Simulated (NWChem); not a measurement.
```tsv
	SMILES	formula	geometry optimised at
A	CO[SiH](O)N	CH7NO2Si	PBE0/def2-SVP
B	C=[CH][Al]([F])[Cl]	C2H3AlClF	PBE-D3(BJ)/def2-SVP
C	C#CC(=C)Br	C4H3Br	PBE0/def2-SVP
D	[NH2][GeH]([NH2])[F]	GeN2H5F	PBE0/def2-SVP
```

**Question.** Rank by dipole moment, lowest first, as NWChem gives it at PBE/cc-pVTZ. Flexible species stand in one conformer each, which need not be the lowest.

**Answer.** A (0.78 D), C (1.29 D), D (1.92 D), B (2.38 D)
